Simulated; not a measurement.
Lr8+, configuration [Rn] 5f9.

Method: non-relativistic Kohn-Sham, TPSS, spin-polarised, spherical densities, point nucleus; open shells are filled with parallel spins first (spin-orbit coupling, left out, can overturn this in heavy ions); meta-GGA in the generalised Kohn-Sham scheme; relativity is left out, which matters for an element this heavy; computed with a radial shooting solver on a logarithmic mesh with Libxc functionals.

Energy parts (hartree):
total: -33543.2170
kinetic: 33537.4855
electron-nucleus: -79136.2220
Hartree: 12573.9648
exchange-correlation: -518.4453

Orbitals (lengths in bohr, moments of r in powers of bohr):
[
 {"orbital": "1s up", "occ.": "1", "eigenvalue (hartree)": "-4674.746", "<r^4>": "2.076e-07"},
 {"orbital": "1s down", "occ.": "1", "eigenvalue (hartree)": "-4674.746", "<r^4>": "2.076e-07"},
 {"orbital": "2s up", "occ.": "1", "eigenvalue (hartree)": "-833.4771", "<r^4>": "0.00003190"},
 {"orbital": "2s down", "occ.": "1", "eigenvalue (hartree)": "-833.4745", "<r^4>": "0.00003190"},
 {"orbital": "2p up", "occ.": "3", "eigenvalue (hartree)": "-809.4338", "<r^4>": "0.00001966"},
 {"orbital": "2p down", "occ.": "3", "eigenvalue (hartree)": "-809.4323", "<r^4>": "0.00001965"},
 {"orbital": "3s up", "occ.": "1", "eigenvalue (hartree)": "-221.6137", "<r^4>": "0.0009898"},
 {"orbital": "3s down", "occ.": "1", "eigenvalue (hartree)": "-221.5626", "<r^4>": "0.0009898"},
 {"orbital": "3p up", "occ.": "3", "eigenvalue (hartree)": "-209.5891", "<r^4>": "0.0008491"},
 {"orbital": "3p down", "occ.": "3", "eigenvalue (hartree)": "-209.5423", "<r^4>": "0.0008490"},
 {"orbital": "3d up", "occ.": "5", "eigenvalue (hartree)": "-187.1955", "<r^4>": "0.0005291"},
 {"orbital": "3d down", "occ.": "5", "eigenvalue (hartree)": "-187.1609", "<r^4>": "0.0005290"},
 {"orbital": "4s up", "occ.": "1", "eigenvalue (hartree)": "-62.85121", "<r^4>": "0.01755"},
 {"orbital": "4s down", "occ.": "1", "eigenvalue (hartree)": "-62.83861", "<r^4>": "0.01752"},
 {"orbital": "4p up", "occ.": "3", "eigenvalue (hartree)": "-57.07135", "<r^4>": "0.01762"},
 {"orbital": "4p down", "occ.": "3", "eigenvalue (hartree)": "-57.05595", "<r^4>": "0.01760"},
 {"orbital": "4d up", "occ.": "5", "eigenvalue (hartree)": "-46.26566", "<r^4>": "0.01725"},
 {"orbital": "4d down", "occ.": "5", "eigenvalue (hartree)": "-46.24314", "<r^4>": "0.01721"},
 {"orbital": "4f up", "occ.": "7", "eigenvalue (hartree)": "-31.15355", "<r^4>": "0.01502"},
 {"orbital": "4f down", "occ.": "7", "eigenvalue (hartree)": "-31.11273", "<r^4>": "0.01498"},
 {"orbital": "5s up", "occ.": "1", "eigenvalue (hartree)": "-17.74135", "<r^4>": "0.2670"},
 {"orbital": "5s down", "occ.": "1", "eigenvalue (hartree)": "-17.59448", "<r^4>": "0.2662"},
 {"orbital": "5p up", "occ.": "3", "eigenvalue (hartree)": "-15.32167", "<r^4>": "0.3070"},
 {"orbital": "5p down", "occ.": "3", "eigenvalue (hartree)": "-15.17001", "<r^4>": "0.3063"},
 {"orbital": "5d up", "occ.": "5", "eigenvalue (hartree)": "-10.98299", "<r^4>": "0.4280"},
 {"orbital": "5d down", "occ.": "5", "eigenvalue (hartree)": "-10.82398", "<r^4>": "0.4294"},
 {"orbital": "5f up", "occ.": "7", "eigenvalue (hartree)": "-5.61650", "<r^4>": "0.9969"},
 {"orbital": "5f down", "occ.": "2", "eigenvalue (hartree)": "-5.46039", "<r^4>": "1.037"},
 {"orbital": "6s up", "occ.": "1", "eigenvalue (hartree)": "-5.72324", "<r^4>": "4.521"},
 {"orbital": "6s down", "occ.": "1", "eigenvalue (hartree)": "-5.65218", "<r^4>": "4.665"},
 {"orbital": "6p up", "occ.": "3", "eigenvalue (hartree)": "-4.90078", "<r^4>": "5.980"},
 {"orbital": "6p down", "occ.": "3", "eigenvalue (hartree)": "-4.84269", "<r^4>": "6.178"}
]

The highest occupied level is 6p down at -131.78 eV. Summed over all electrons, <r^2> = 36.10 bohr^2, which gives a Langevin (diamagnetic) susceptibility term of -28.6 x 10^-6 cm^3/mol. The density falls to 0.001 e/bohr^3 at r = 2.79 bohr.

The calculation behind this needed 0.27 s of wall time on one thread (processor not recorded).
